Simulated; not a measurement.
Rn15+, 71 electrons, occupied as [Xe] 4f14 5d3 (the NIST ground configuration). Calculated with a radial shooting solver on a logarithmic mesh with Libxc functionals: Dirac Kohn-Sham, PBE, spin-unpolarised, spherical densities, point nucleus; open shells are shared between the two j in proportion to 2j + 1.

Unscreened Slater integrals over Kohn-Sham orbitals (hartree). Large and small components are both included. Empty in this configuration: 6s1/2.

integral,value
"F0(5d5/2,5d5/2)",0.95627
"F2(5d5/2,5d5/2)",0.51305
"F4(5d5/2,5d5/2)",0.35306
"F0(5d5/2,5d3/2)",0.96609
"F2(5d5/2,5d3/2)",0.51780
"G2(5d5/2,5d3/2)",0.51663
"G4(5d5/2,5d3/2)",0.35553
"F0(5d5/2,5p3/2)",1.0070
"F2(5d5/2,5p3/2)",0.53568
"G1(5d5/2,5p3/2)",0.67245
"G3(5d5/2,5p3/2)",0.42776
"F0(5d5/2,5p1/2)",1.0388
"G3(5d5/2,5p1/2)",0.40227
"F0(5d5/2,6s1/2)",0.74574
"G2(5d5/2,6s1/2)",0.13638
"F0(5d3/2,5d3/2)",0.97637
"F2(5d3/2,5d3/2)",0.52345
"F0(5d3/2,5p3/2)",1.0192
"F2(5d3/2,5p3/2)",0.54476
"G1(5d3/2,5p3/2)",0.68887
"G3(5d3/2,5p3/2)",0.43846
"F0(5d3/2,5p1/2)",1.0527
"G1(5d3/2,5p1/2)",0.66127
"F0(5d3/2,6s1/2)",0.74958
"G2(5d3/2,6s1/2)",0.12740
"F0(5p3/2,5p3/2)",1.0701
"F2(5p3/2,5p3/2)",0.58106
"F0(5p3/2,5p1/2)",1.1110
"G2(5p3/2,5p1/2)",0.58038
"F0(5p3/2,6s1/2)",0.76551
"G1(5p3/2,6s1/2)",0.084612
"F0(5p1/2,5p1/2)",1.1600
"F0(5p1/2,6s1/2)",0.77844
"G1(5p1/2,6s1/2)",0.073472
"F0(6s1/2,6s1/2)",0.65301

The run behind this needed 0.24 s on one thread (processor not recorded).
